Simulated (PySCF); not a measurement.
C2H3O3, charge -1, singlet, at a GFN2-xTB geometry (a state made from the parent by changing its charge) (in this run its highest filled SCF level lies above zero, so its values depend strongly on the basis, on diffuse functions most of all); PW91/3-21G run with PySCF.

PySCF was given this input:
```python
from pyscf import gto, scf, dft

mol = gto.Mole()
mol.atom = '''
    C    -1.76589659   -0.11200047   -0.02743657
    O    -0.53735807   -0.74233537   -0.16976307
    C     0.66761693    0.10054869    0.02363803
    O     1.68793855   -0.54610880   -0.12263381
    O     0.45977678    1.27447752    0.29095665
    H    -1.60536946    0.94715191    0.21412266
    H    -2.34484808   -0.58188131    0.78119396
    H    -2.34296257   -0.18482680   -0.96100357
'''
mol.basis = '3-21g'
mol.charge = -1
mol.verbose = 4
mol.build()

mf = dft.RKS(mol)
mf.xc = 'pw91,pw91'
mf.kernel()
```

It wrote (shortened):

```
PySCF version 2.14.0

[INPUT] verbose = 4
[INPUT] num. atoms = 8
[INPUT] num. electrons = 40
[INPUT] charge = -1
[INPUT] spin (= nelec alpha-beta = 2S) = 0
[INPUT] symmetry False subgroup None
[INPUT] Mole.unit = angstrom
[INPUT] Symbol           X                Y                Z      unit          X                Y                Z       unit  Magmom
[INPUT]  1 C     -1.765896590000  -0.112000470000  -0.027436570000 AA   -3.337060919403  -0.211650214123  -0.051847603097 Bohr   0.0
[INPUT]  2 O     -0.537358070000  -0.742335370000  -0.169763070000 AA   -1.015459583125  -1.402810541878  -0.320805708365 Bohr   0.0
[INPUT]  3 C      0.667616930000   0.100548690000   0.023638030000 AA    1.261613153823   0.190009486284   0.044669402824 Bohr   0.0
[INPUT]  4 O      1.687938550000  -0.546108800000  -0.122633810000 AA    3.189741574595  -1.031996066215  -0.231744314512 Bohr   0.0
[INPUT]  5 O      0.459776780000   1.274477520000   0.290956650000 AA    0.868852192634   2.408413464715   0.549828382621 Bohr   0.0
[INPUT]  6 H     -1.605369460000   0.947151910000   0.214122660000 AA   -3.033708608141   1.789857708259   0.404633184463 Bohr   0.0
[INPUT]  7 H     -2.344848080000  -0.581881310000   0.781193960000 AA   -4.431120674912  -1.099596312903   1.476242634564 Bohr   0.0
[INPUT]  8 H     -2.342962570000  -0.184826800000  -0.961003570000 AA   -4.427557577407  -0.349272032480  -1.816033552029 Bohr   0.0

nuclear repulsion = 173.649828680778
number of shells = 31
number of NR pGTOs = 84
number of NR cGTOs = 51
basis = 3-21g
ecp = {}

******** <class 'pyscf.dft.rks.RKS'> ********
method = RKS
initial guess = minao
damping factor = 0
level_shift factor = 0
DIIS = <class 'pyscf.scf.diis.CDIIS'>
diis_start_cycle = 1
diis_space = 8
diis_damp = 0
SCF conv_tol = 1e-09
SCF conv_tol_grad = None
SCF max_cycles = 50
direct_scf = True
direct_scf_tol = 1e-13
XC library pyscf.dft.libxc version 7.1.2
    S. Lehtola, C. Steigemann, M. J. T. Oliveira, and M. A. L. Marques,  SoftwareX 7, 1–5 (2018)
XC functionals = pw91,pw91
    J. P. Perdew. In P. Ziesche and H. Eschrig, editors, Proceedings of the 75. WE-Heraeus-Seminar and 21st Annual International Symposium on Electronic Structure of Solids, 11. Berlin, 1991. Akademie Verlag.
    J. P. Perdew, J. A. Chevary, S. H. Vosko, K. A. Jackson, M. R. Pederson, D. J. Singh, and C. Fiolhais,  Phys. Rev. B 46, 6671 (1992)
    J. P. Perdew, J. A. Chevary, S. H. Vosko, K. A. Jackson, M. R. Pederson, D. J. Singh, and C. Fiolhais,  Phys. Rev. B 48, 4978 (1993)
    J. P. Perdew. In P. Ziesche and H. Eschrig, editors, Proceedings of the 75. WE-Heraeus-Seminar and 21st Annual International Symposium on Electronic Structure of Solids, 11. Berlin, 1991. Akademie Verlag.
    J. P. Perdew, J. A. Chevary, S. H. Vosko, K. A. Jackson, M. R. Pederson, D. J. Singh, and C. Fiolhais,  Phys. Rev. B 46, 6671 (1992)
    J. P. Perdew, J. A. Chevary, S. H. Vosko, K. A. Jackson, M. R. Pederson, D. J. Singh, and C. Fiolhais,  Phys. Rev. B 48, 4978 (1993)
radial grids:
    Treutler-Ahlrichs [JCP 102, 346 (1995); DOI:10.1063/1.469408] (M4) radial grids

becke partition: Becke, JCP 88, 2547 (1988); DOI:10.1063/1.454033
pruning grids: <function nwchem_prune>
grids dens level: 3
symmetrized grids: False
atomic radii adjust function: <function treutler_atomic_radii_adjust>
small_rho_cutoff = 0
Set gradient conv threshold to 3.16228e-05
Initial guess from minao.
tot grids = 99912
init E= -302.424938298157
  HOMO = -0.339778941907049  LUMO = -0.0335085418399852  gap/eV = 8.33404
cycle= 1 E= -301.64205732968  delta_E= 0.783  |g|= 1.27  |ddm|= 2.97
  HOMO = 0.230744869535953  LUMO = 0.27819849398746  gap/eV = 1.29128
cycle= 2 E= -300.787951465511  delta_E= 0.854  |g|=  2.4  |ddm|= 5.31
  HOMO = 0.05301258291426  LUMO = 0.302112916202428  gap/eV = 6.77837
cycle= 3 E= -301.894445323631  delta_E= -1.11  |g|= 0.425  |ddm|=  4.8
  HOMO = 0.0613930497578483  LUMO = 0.290432610024336  gap/eV = 6.23248
cycle= 4 E= -301.92388743696  delta_E= -0.0294  |g|= 0.247  |ddm|= 0.629
  HOMO = 0.0593574640827388  LUMO = 0.281429717754794  gap/eV = 6.04289
cycle= 5 E= -301.933166403104  delta_E= -0.00928  |g|= 0.0974  |ddm|= 0.249
  HOMO = 0.0593465184709339  LUMO = 0.285183616062297  gap/eV = 6.14534
cycle= 6 E= -301.934998408121  delta_E= -0.00183  |g|= 0.0334  |ddm|= 0.114
  HOMO = 0.0598176890833431  LUMO = 0.286753791098728  gap/eV = 6.17525
cycle= 7 E= -301.935199963276  delta_E= -0.000202  |g|= 0.011  |ddm|= 0.0341
  HOMO = 0.0593790616736447  LUMO = 0.286877389792424  gap/eV = 6.19054
cycle= 8 E= -301.935224366321  delta_E= -2.44e-05  |g|= 0.00118  |ddm|= 0.00884
  HOMO = 0.059088378292897  LUMO = 0.286995516817124  gap/eV = 6.20167
cycle= 9 E= -301.935224715375  delta_E= -3.49e-07  |g|= 0.000325  |ddm|= 0.00249
  HOMO = 0.0591275028787575  LUMO = 0.286958443321775  gap/eV = 6.19960
cycle= 10 E= -301.935224744832  delta_E= -2.95e-08  |g|= 5.62e-05  |ddm|= 0.000561
  HOMO = 0.059125041957476  LUMO = 0.286960595488047  gap/eV = 6.19972
cycle= 11 E= -301.93522474565  delta_E= -8.18e-10  |g|= 6.8e-06  |ddm|= 8.32e-05
  HOMO = 0.0591252884211984  LUMO = 0.286960987836987  gap/eV = 6.19973
Extra cycle  E= -301.935224745571  delta_E= 7.89e-11  |g|= 2.13e-05  |ddm|= 2.69e-05
converged SCF energy = -301.935224745571
```
